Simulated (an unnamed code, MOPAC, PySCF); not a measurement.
System: C$_{4}$H$_{8}$O (charge 0, singlet). SMILES: CC(C)C=O
Geometry from a B3LYP-D3(BJ)/def2-TZVP (unnamed code) optimisation:
```
C
H 1 1.0995
C 1 1.5109 2 104.88
O 3 1.2031 1 125.47 2 120.13
H 3 1.1127 4 120.29 1 -179.51
C 1 1.5223 2 109.68 3 121.10
H 6 1.0896 1 111.26 2 -60.31
H 6 1.0910 7 108.64 1 -121.80
H 6 1.0910 7 107.43 8 -116.98
C 1 1.5357 2 107.29 3 -115.92
H 10 1.0904 1 110.34 2 -59.88
H 10 1.0919 11 107.93 1 -122.28
H 10 1.0920 11 108.02 12 -116.69
```

Unscaled harmonic wavenumbers (cm⁻¹) in rising order, each level at the stationary point that it reaches from this structure (no distance between atoms moves by over 0.3 Å); the order of modes can differ between levels, and a negative number is imaginary. B3LYP-D3(BJ)/def2-TZVP (PySCF, at the structure above): 95, 204, 233, 274, 345, 402, 643, 798, 917, 930, 947, 978, 1131, 1157, 1204, 1307, 1358, 1405, 1411, 1433, 1486, 1491, 1505, 1509, 1805, 2852, 2980, 3032, 3043, 3093, 3102, 3106, 3115.

PM3 (MOPAC): 79, 164, 190, 286, 390, 447, 600, 890, 923, 956, 976, 979, 1065, 1116, 1139, 1213, 1308, 1323, 1400, 1403, 1405, 1410, 1413, 1415, 1987, 2869, 2923, 3080, 3081, 3082, 3086, 3179, 3180. Zero-point energy 70.0 against 70.5 kcal/mol; where all levels lie over 400 cm⁻¹, the wavenumbers are on average 0.993 times those of B3LYP-D3(BJ)/def2-TZVP.

HF/3-21G (unnamed code): 108, 229, 261, 304, 376, 437, 697, 839, 987, 1032, 1056, 1058, 1228, 1276, 1319, 1445, 1480, 1553, 1572, 1591, 1657, 1664, 1675, 1677, 1920, 3140, 3195, 3197, 3212, 3254, 3267, 3274, 3281. Zero-point energy 76.1 against 70.5 kcal/mol; where all levels lie over 400 cm⁻¹, the wavenumbers are on average 1.087 times those of B3LYP-D3(BJ)/def2-TZVP.

B3LYP/6-31G* (unnamed code): 93, 203, 233, 274, 341, 402, 641, 800, 921, 932, 953, 982, 1140, 1163, 1213, 1323, 1369, 1429, 1431, 1455, 1515, 1521, 1534, 1537, 1831, 2880, 2992, 3047, 3060, 3113, 3123, 3127, 3138. Zero-point energy 71.1 against 70.5 kcal/mol; where all levels lie over 400 cm⁻¹, the wavenumbers are on average 1.009 times those of B3LYP-D3(BJ)/def2-TZVP.
